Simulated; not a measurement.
Nudged elastic band run: ClFH$_{5}$NO$_{2}$Zr

Input file:

```yaml
crystal:
  periodic: [false, false, false]
  atoms:
    - { symbol: Zr, position_ang: [0.004928, -0.144339, 0.151351] }
    - { symbol: Cl, position_ang: [0.069847, 0.204228, 2.643431] }
    - { symbol: "N", position_ang: [1.796953, -0.007353, -0.801561] }
    - { symbol: H, position_ang: [2.543938, -0.709786, -0.74279] }
    - { symbol: H, position_ang: [2.081043, 0.726021, -1.461568] }
    - { symbol: O, position_ang: [-0.849046, 1.466269, -0.459735] }
    - { symbol: H, position_ang: [-1.583, 2.018835, -0.765119] }
    - { symbol: O, position_ang: [-1.124605, -1.613599, -0.41349] }
    - { symbol: H, position_ang: [-1.249789, -2.48284, -0.821771] }
    - { symbol: F, position_ang: [1.273901, -1.899397, 1.30968] }
    - { symbol: H, position_ang: [1.033631, -1.380538, 2.114071] }
basis:
  gaussian: { orbitals: def2-SVP }
hamiltonian:
  xc: pbe
neb:
  order_check: false
  images: 5
  f_tol: 0.05
  max_iterations: 60
  final_atoms:
    - { symbol: Zr, position_ang: [0.48302646, -0.33134041, -0.10425514] }
    - { symbol: Cl, position_ang: [-1.24346131, -0.68720679, 3.00062894] }
    - { symbol: "N", position_ang: [1.92390055, -0.17063036, -1.52897162] }
    - { symbol: H, position_ang: [2.29868426, -0.94150461, -2.09373875] }
    - { symbol: H, position_ang: [2.36082613, 0.7031442, -1.84415282] }
    - { symbol: O, position_ang: [-0.39812942, 1.38637297, -0.07699085] }
    - { symbol: H, position_ang: [-1.09680375, 2.01465817, 0.1543965] }
    - { symbol: O, position_ang: [-0.51240687, -1.92308924, -0.55509178] }
    - { symbol: H, position_ang: [-1.24845652, -2.55015849, -0.52123993] }
    - { symbol: F, position_ang: [1.38497558, -0.61910781, 1.64416516] }
    - { symbol: H, position_ang: [0.0456459, -0.70363663, 2.67774929] }
  initial_path:
    images:
      - { positions_ang: [[0.004928, -0.144339, 0.151351], [0.069847, 0.204228, 2.643431], [1.796953, -0.007353, -0.801561], [2.543938, -0.709786, -0.74279], [2.081043, 0.726021, -1.461568], [-0.849046, 1.466269, -0.459735], [-1.583, 2.018835, -0.765119], [-1.124605, -1.613599, -0.41349], [-1.249789, -2.48284, -0.821771], [1.273901, -1.899397, 1.30968], [1.033631, -1.380538, 2.114071]] }
      - { positions_ang: [[0.00424479, -0.09472091, 0.10368921], [0.06644988, 0.13427379, 2.72154934], [1.88855688, -0.01074787, -0.79060671], [2.54777005, -0.78676529, -0.81595019], [2.24751043, 0.78237098, -1.29033535], [-0.8878308, 1.54666577, -0.52512016], [-1.69869662, 1.84218834, -0.79675273], [-1.08493536, -1.63256038, -0.49800794], [-1.31663789, -2.36639365, -0.51028918], [1.24436112, -1.87262069, 1.10564137], [0.98700853, -1.36418909, 2.04868134]] }
      - { positions_ang: [[0.00356157, -0.04510281, 0.05602742], [0.06305276, 0.06431958, 2.79966768], [1.98016075, -0.01414275, -0.77965242], [2.55160211, -0.86374459, -0.88911037], [2.41397785, 0.83872096, -1.11910271], [-0.9266156, 1.62706254, -0.59050532], [-1.81439325, 1.66554167, -0.82838646], [-1.04526572, -1.65152175, -0.58252588], [-1.38348678, -2.24994731, -0.19880736], [1.21482124, -1.84584437, 0.90160274], [0.94038606, -1.34784018, 1.98329168]] }
      - { positions_ang: [[0.00287836, 0.00451528, 0.00836563], [0.05965564, -0.00563462, 2.87778601], [2.07176463, -0.01753762, -0.76869812], [2.55543416, -0.94072388, -0.96227056], [2.58044528, 0.89507094, -0.94787006], [-0.96540039, 1.70745932, -0.65589048], [-1.93008987, 1.48889501, -0.86002019], [-1.00559608, -1.67048313, -0.66704382], [-1.45033567, -2.13350096, 0.11267446], [1.18528136, -1.81906806, 0.69756411], [0.89376359, -1.33149127, 1.91790202]] }
      - { positions_ang: [[0.16292772, -0.10743661, -0.02917462], [-0.37471667, -0.23282535, 2.91873366], [2.0224766, -0.06856853, -1.02212262], [2.46985086, -0.94098413, -1.33942662], [2.5072389, 0.83109536, -1.24663098], [-0.77631007, 1.60043053, -0.46292394], [-1.65232783, 1.6641494, -0.52188129], [-0.84119968, -1.75468517, -0.62972647], [-1.38304262, -2.2723868, -0.09863033], [1.2518461, -1.41908131, 1.0130978], [0.6110577, -1.12220639, 2.17118444]] }
      - { positions_ang: [[0.32297709, -0.21938851, -0.06671488], [-0.80908899, -0.46001607, 2.9596813], [1.97318858, -0.11959945, -1.27554712], [2.38426756, -0.94124437, -1.71658269], [2.43403252, 0.76711978, -1.5453919], [-0.58721975, 1.49340175, -0.26995739], [-1.37456579, 1.83940378, -0.1837424], [-0.67680327, -1.8388872, -0.59240913], [-1.31574957, -2.41127264, -0.30993513], [1.31841084, -1.01909456, 1.32863148], [0.3283518, -0.91292151, 2.42446687]] }
      - { positions_ang: [[0.48302646, -0.33134041, -0.10425514], [-1.24346131, -0.68720679, 3.00062894], [1.92390055, -0.17063036, -1.52897162], [2.29868426, -0.94150461, -2.09373875], [2.36082613, 0.7031442, -1.84415282], [-0.39812942, 1.38637297, -0.07699085], [-1.09680375, 2.01465817, 0.1543965], [-0.51240687, -1.92308924, -0.55509178], [-1.24845652, -2.55015849, -0.52123993], [1.38497558, -0.61910781, 1.64416516], [0.0456459, -0.70363663, 2.67774929]] }
```

Command:

```bash
$ dft run input.yaml --threads 4 --pin off --max-ram 5120MiB --backend cpu --events-out ev --progress --plain --runs-dir out
```

Output, in part (warnings, iteration lines, the closing report on the highest movable image, with atoms numbered from 0):

```
NEB end point (image 0): max|allowed force component| = 2.465e-2 eV/Å (the criterion of neb.relax_end_points is 1.000e-2)
NEB end point (image 6): max|allowed force component| = 2.959e-2 eV/Å (the criterion of neb.relax_end_points is 1.000e-2)
NEB iter   1: max|band force component| = 2.140e1 eV/Å  barrier→ = 2.6838 eV  barrier← = 2.6290 eV  Δτ_max = 0.2000 Å  (220 SCF iters)
NEB iter   2: max|band force component| = 3.074e0 eV/Å  barrier→ = 1.2693 eV  barrier← = 1.2145 eV  Δτ_max = 0.1812 Å  (181 SCF iters)
NEB iter   3: max|band force component| = 1.617e0 eV/Å  barrier→ = 0.8273 eV  barrier← = 0.7726 eV  Δτ_max = 0.1988 Å  (164 SCF iters)
NEB iter   4: max|band force component| = 1.203e0 eV/Å  barrier→ = 0.7096 eV  barrier← = 0.6548 eV  Δτ_max = 0.1976 Å  (168 SCF iters)
NEB iter   5: max|band force component| = 7.046e-1 eV/Å  barrier→ = 0.5508 eV  barrier← = 0.4960 eV  Δτ_max = 0.2000 Å  (169 SCF iters)
NEB iter   6: max|band force component| = 3.687e-1 eV/Å  barrier→ = 0.4153 eV  barrier← = 0.3605 eV  CI = image 3  Δτ_max = 0.1775 Å  (168 SCF iters)
NEB iter   7: max|band force component| = 3.070e-1 eV/Å  barrier→ = 0.4333 eV  barrier← = 0.3785 eV  CI = image 3  Δτ_max = 0.1408 Å  (156 SCF iters)
NEB iter   8: max|band force component| = 3.127e-1 eV/Å  barrier→ = 0.4110 eV  barrier← = 0.3562 eV  CI = image 3  Δτ_max = 0.0706 Å  (151 SCF iters)
NEB iter   9: max|band force component| = 2.755e-1 eV/Å  barrier→ = 0.3826 eV  barrier← = 0.3279 eV  CI = image 3  Δτ_max = 0.0709 Å  (151 SCF iters)
NEB iter  10: max|band force component| = 2.948e-1 eV/Å  barrier→ = 0.3684 eV  barrier← = 0.3136 eV  CI = image 3  Δτ_max = 0.0711 Å  (151 SCF iters)
NEB iter  11: max|band force component| = 3.206e-1 eV/Å  barrier→ = 0.3392 eV  barrier← = 0.2845 eV  CI = image 3  Δτ_max = 0.0710 Å  (152 SCF iters)
NEB iter  12: max|band force component| = 3.658e-1 eV/Å  barrier→ = 0.2863 eV  barrier← = 0.2316 eV  CI = image 3  Δτ_max = 0.0354 Å  (153 SCF iters)
NEB iter  13: max|band force component| = 3.690e-1 eV/Å  barrier→ = 0.2676 eV  barrier← = 0.2129 eV  CI = image 3  Δτ_max = 0.0355 Å  (153 SCF iters)
NEB iter  14: max|band force component| = 3.743e-1 eV/Å  barrier→ = 0.2510 eV  barrier← = 0.1962 eV  CI = image 3  Δτ_max = 0.0714 Å  (153 SCF iters)
NEB iter  15: max|band force component| = 3.312e-1 eV/Å  barrier→ = 0.2077 eV  barrier← = 0.1529 eV  CI = image 3  Δτ_max = 0.0708 Å  (152 SCF iters)
NEB iter  16: max|band force component| = 2.575e-1 eV/Å  barrier→ = 0.1777 eV  barrier← = 0.1229 eV  CI = image 3  Δτ_max = 0.1412 Å  (150 SCF iters)
NEB iter  17: max|band force component| = 2.431e0 eV/Å  barrier→ = 0.1498 eV  barrier← = 0.0950 eV  CI = image 5  Δτ_max = 0.0711 Å  (150 SCF iters)
NEB iter  18: max|band force component| = 2.195e0 eV/Å  barrier→ = 0.1658 eV  barrier← = 0.1111 eV  CI = image 5  Δτ_max = 0.1428 Å  (152 SCF iters)
NEB iter  19: max|band force component| = 1.936e0 eV/Å  barrier→ = 0.1843 eV  barrier← = 0.1296 eV  CI = image 5  Δτ_max = 0.1938 Å  (151 SCF iters)
NEB iter  20: max|band force component| = 1.844e0 eV/Å  barrier→ = 0.3483 eV  barrier← = 0.2935 eV  CI = image 3  Δτ_max = 0.1997 Å  (164 SCF iters)
NEB iter  21: max|band force component| = 1.701e0 eV/Å  barrier→ = 0.2309 eV  barrier← = 0.1762 eV  CI = image 5  Δτ_max = 0.2000 Å  (169 SCF iters)
NEB iter  22: max|band force component| = 1.335e0 eV/Å  barrier→ = 0.2000 eV  barrier← = 0.1453 eV  CI = image 5  Δτ_max = 0.1996 Å  (167 SCF iters)
NEB iter  23: max|band force component| = 5.984e-1 eV/Å  barrier→ = 0.2043 eV  barrier← = 0.1496 eV  CI = image 5  Δτ_max = 0.2000 Å  (165 SCF iters)
NEB iter  24: max|band force component| = 1.203e0 eV/Å  barrier→ = 0.2056 eV  barrier← = 0.1509 eV  CI = image 5  Δτ_max = 0.1016 Å  (162 SCF iters)
NEB iter  25: max|band force component| = 3.490e-1 eV/Å  barrier→ = 0.2058 eV  barrier← = 0.1510 eV  CI = image 5  Δτ_max = 0.1941 Å  (153 SCF iters)
NEB iter  26: max|band force component| = 1.036e0 eV/Å  barrier→ = 0.2056 eV  barrier← = 0.1508 eV  CI = image 5  Δτ_max = 0.0978 Å  (157 SCF iters)
NEB iter  27: max|band force component| = 1.868e-1 eV/Å  barrier→ = 0.2053 eV  barrier← = 0.1506 eV  CI = image 5  Δτ_max = 0.0768 Å  (158 SCF iters)
NEB iter  28: max|band force component| = 1.754e-1 eV/Å  barrier→ = 0.2052 eV  barrier← = 0.1505 eV  CI = image 5  Δτ_max = 0.1320 Å  (154 SCF iters)
NEB iter  29: max|band force component| = 3.700e-1 eV/Å  barrier→ = 0.2051 eV  barrier← = 0.1503 eV  CI = image 5  Δτ_max = 0.0681 Å  (157 SCF iters)
NEB iter  30: max|band force component| = 1.980e-1 eV/Å  barrier→ = 0.2050 eV  barrier← = 0.1502 eV  CI = image 5  Δτ_max = 0.0675 Å  (154 SCF iters)
NEB iter  31: max|band force component| = 5.334e-2 eV/Å  barrier→ = 0.2049 eV  barrier← = 0.1501 eV  CI = image 5  Δτ_max = 0.0505 Å  (152 SCF iters)
NEB iter  32: max|band force component| = 5.143e-2 eV/Å  barrier→ = 0.2049 eV  barrier← = 0.1501 eV  CI = image 5  Δτ_max = 0.1336 Å  (155 SCF iters)
NEB iter  33: max|band force component| = 1.553e-1 eV/Å  barrier→ = 0.2048 eV  barrier← = 0.1500 eV  CI = image 5  Δτ_max = 0.0666 Å  (148 SCF iters)
NEB iter  34: max|band force component| = 6.397e-2 eV/Å  barrier→ = 0.2048 eV  barrier← = 0.1500 eV  CI = image 5  Δτ_max = 0.0546 Å  (143 SCF iters)
NEB iter  35: max|band force component| = 8.947e-2 eV/Å  barrier→ = 0.2048 eV  barrier← = 0.1500 eV  CI = image 5  Δτ_max = 0.0147 Å  (144 SCF iters)
NEB iter  36: max|band force component| = 9.499e-2 eV/Å  barrier→ = 0.2047 eV  barrier← = 0.1500 eV  CI = image 5  Δτ_max = 0.0074 Å  (148 SCF iters)
NEB iter  37: max|band force component| = 2.412e-2 eV/Å  barrier→ = 0.2047 eV  barrier← = 0.1499 eV  CI = image 5  Δτ_max = 0.0000 Å  (311 SCF iters)
Total energy: -22168.84809575 eV, -814.6901409339 hartree
Atom 0 at     0.231929    -0.398163     0.107443 Å, force    -0.002263    -0.000619    -0.000372 eV/Å
Atom 1 at    -0.565405     0.023924     2.819999 Å, force    -0.002428    -0.000588     0.000120 eV/Å
Atom 2 at     1.818972    -0.124208    -1.134810 Å, force     0.000148    -0.000296    -0.000553 eV/Å
Atom 3 at     2.600122    -0.780120    -1.257328 Å, force     0.000324    -0.000449    -0.000063 eV/Å
Atom 4 at     1.935063     0.652216    -1.795246 Å, force     0.000082    -0.000071     0.000145 eV/Å
Atom 5 at    -0.695682     1.249535    -0.273057 Å, force     0.001119     0.000455     0.000191 eV/Å
Atom 6 at    -1.253594     2.018205    -0.088411 Å, force    -0.000176     0.000125     0.000072 eV/Å
Atom 7 at    -0.827756    -1.883746    -0.525180 Å, force     0.000173     0.000405    -0.000131 eV/Å
Atom 8 at    -1.211934    -2.456485    -1.203696 Å, force    -0.000388     0.000209     0.000252 eV/Å
Atom 9 at     1.390450    -1.314500     1.605967 Å, force     0.000853     0.001652     0.001586 eV/Å
Atom 10 at     0.575637    -0.809158     2.496819 Å, force     0.002556    -0.000824    -0.001247 eV/Å
Dipole moment:    -0.026071     0.131544    -0.518641 e Å
```

The run converged. A vibrational analysis at the climbing image gives one clearly imaginary mode, 128i cm⁻¹: a first-order saddle point. The orbitals stay closed-shell, which can raise the energy where a bond breaks towards radicals; this wasn't checked here.

Final band (atoms are numbered from 1 in the order of the input):

| image | path coordinate (Å) | energy (kJ/mol) | Zr1–Cl2 (Å) | F10–H11 (Å) | Cl2–H11 (Å) |
| --- | --- | --- | --- | --- | --- |
| 0 | 0.00 | 0.0 | 2.52 | 0.99 | 1.93 |
| 1 | 0.39 | 0.9 | 2.53 | 0.99 | 1.90 |
| 2 | 0.79 | 3.7 | 2.56 | 1.00 | 1.85 |
| 3 | 1.18 | 8.2 | 2.60 | 1.03 | 1.79 |
| 4 | 1.58 | 14.4 | 2.68 | 1.08 | 1.67 |
| 5 | 1.97 | 19.8 | 2.86 | 1.31 | 1.45 |
| 6 | 3.95 | 5.3 | 3.57 | 1.69 | 1.33 |

Time of the run: 5.1 min on 4 threads of Arm Neoverse V2, on a shared host, peak memory 0.2 GiB.
